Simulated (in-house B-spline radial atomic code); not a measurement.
Spin-orbit splittings of orbital energies (j = l + 1/2 less j = l - 1/2) and ratios of mean radii (lower j over upper j) along the 104-electron series, configuration [Rn] 5f14 6d4. Computed with a radial B-spline atomic code at the basis-set limit: Dirac-Hartree-Fock, average of the configuration, finite nuclei.

For ions that NIST doesn't list, the configuration is carried over from the isoelectronic series.

```csv
ion,Z,splitting of 5p (eV),radius ratio of 5p,splitting of 5d (eV),radius ratio of 5d,splitting of 6p (eV),radius ratio of 6p
Bh3+,107,155.45,0.8639,23.147,0.96039,30.485,0.83081
Hs4+,108,165.92,0.86114,24.59,0.96008,33.777,0.83326
Mt5+,109,177.03,0.85833,26.109,0.95977,37.372,0.83505
Ds6+,110,188.84,0.85546,27.706,0.95946,41.28,0.83623
Rg7+,111,?,?,?,?,?,?
Cn8+,112,214.74,0.8495,31.143,0.95882,50.078,0.83702
Fl10+,114,243.98,0.84322,34.917,0.95815,60.287,0.83615
Mc11+,115,?,?,?,?,?,?
Lv12+,116,277,0.83657,39.043,0.95744,72.07,0.83398
Ts13+,117,?,?,?,?,?,?
Og14+,118,314.31,0.8295,43.539,0.95668,85.626,0.83071
```

(1) Fill in the row of Rg7+.

(2) Fill in the row of Mc11+.

(3) Fill in the row of Ts13+.

(4) With what power of Z does the column «splitting of 5p (eV)» change over this range?

Answers

(1) splitting of 5p (eV): 201.4; radius ratio of 5p: 0.85251; splitting of 5d (eV): 29.384; radius ratio of 5d: 0.95914; splitting of 6p (eV): 45.512; radius ratio of 6p: 0.83685.

(2) splitting of 5p (eV): 259.99; radius ratio of 5p: 0.83994; splitting of 5d (eV): 36.935; radius ratio of 5d: 0.9578; splitting of 6p (eV): 65.971; radius ratio of 6p: 0.83521.

(3) splitting of 5p (eV): 295.09; radius ratio of 5p: 0.83309; splitting of 5d (eV): 41.244; radius ratio of 5d: 0.95706; splitting of 6p (eV): 78.613; radius ratio of 6p: 0.83247.

(4) A fit of the logarithm of its size against log Z from Z = 107 to 118 has slope 7.19. An unscreened hydrogenic electron would give 4 at low Z; screening makes the apparent power larger near the neutral end, and relativity raises it again at high Z.

Cost: 11 timed runs behind this took 1.5 to 2.8 s of wall time each (median 1.9 s), on one thread (processor not recorded).
